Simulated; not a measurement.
C₂H₈GaP⁺, that is GaMe2(PH2) with one electron fewer. Charge 1, multiplicity 2. Geometry PBE0-D4/def2-SVP, that of the neutral singlet; atoms count from 1.

```xyz
12

Ga    0.052    0.054   -0.133
C     0.995    0.662    1.489
H     0.511    1.553    1.918
H     2.025    0.952    1.225
H     1.047   -0.119    2.262
C    -0.417   -1.837   -0.427
H    -1.056   -2.200    0.394
H     0.499   -2.451   -0.414
H    -0.939   -2.011   -1.379
P    -0.323    1.602   -1.833
H    -1.641    1.143   -2.136
H    -0.753    2.653   -0.967
```

**Question.** Estimate the Mulliken populations from the PBE0/def2-TZVP orbitals of the program.

**Answer.** 
| atom | charge (e) | spin (α − β) |
| --- | --- | --- |
| Ga1 | 0.46 | 0.09 |
| C2 | -0.50 | 0.08 |
| H3 | 0.18 | 0.00 |
| H4 | 0.19 | 0.00 |
| H5 | 0.20 | 0.01 |
| C6 | -0.50 | 0.08 |
| H7 | 0.19 | 0.00 |
| H8 | 0.20 | 0.01 |
| H9 | 0.17 | 0.00 |
| P10 | 0.07 | 0.77 |
| H11 | 0.17 | -0.02 |
| H12 | 0.17 | -0.02 |
Mulliken values and Mayer orders depend strongly on the basis.

**Question.** Where does the spin sit?

**Answer.** Summed by element: Ga 0.09, C 0.16, H -0.02, P 0.77, of 1 unpaired in all. Largest on single atoms: P10 0.77, Ga1 0.09, C6 0.08.

**Question.** And the Mayer bond orders between bonded heavy atoms (over 0.3)?

**Answer.** Ga1–C2 0.99 (1.97 Å); Ga1–C6 1.00 (1.97 Å); Ga1–P10 0.74 (2.33 Å).
